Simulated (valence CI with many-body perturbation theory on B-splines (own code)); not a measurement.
Results of a calculation; reference values are marked as such.
Run record, V XI

The program does CI of the valence electrons with many-body perturbation theory for a frozen closed Dirac-Fock core.

Command, and the settings that its task file holds:

```sh
python run_cv.py task.json out
```

```
atom V  Z=23  mass_number=51  rms_radius_fm=3.6002
core [Ne]
valence 3s3
avg = 1
basis = S
breit = 1
cap = 10000
capref = 1200
cscale = 1
de = 0.0
dress = 0
eps = 2e-08
extrap = 1
h = 0.27
hh = 1
l2 = 3
lcore = 6
maxit = 60
n2 = 5
natural = 1
nlev = 20
nno = [3, 3, 3, 2, 1]
nroot = 26
nsp = [3, 3, 2, 1, 0]
pt2 = 1
qed = 1
rpa = 1
s1 = 1
s2 = 1
s3 = 1
screen = 1
tol = 2e-05
whole = 1
```

What became of the run, and why?

It gave no result: a shell was given more electrons than it holds. The program said: "a valence shell holds more than 4l+2 electrons".
